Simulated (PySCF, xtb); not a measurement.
Al(H)3(HNMe2) (C2H10AlN), SMILES CNC.[AlH3] (of its parts, which are bonded in the computed structure), neutral, multiplicity 1.

GFN2-xTB in xtb 6.7.1 at its own geometry gives an orbital gap of 6.23 eV and a dipole moment of 5.26 D.

Geometry optimised at PBE0-D3(BJ)/def2-SVP. The structure was generated by enumeration; whether it is a known compound was not checked.

### Question
What does PySCF with r2SCAN/def2-TZVP give? (The exact figures need the calculation; the answer reports its results.)

### Answer
gap 6.26 eV (levels -6.42 and -0.16 eV), dipole 5.32 D.
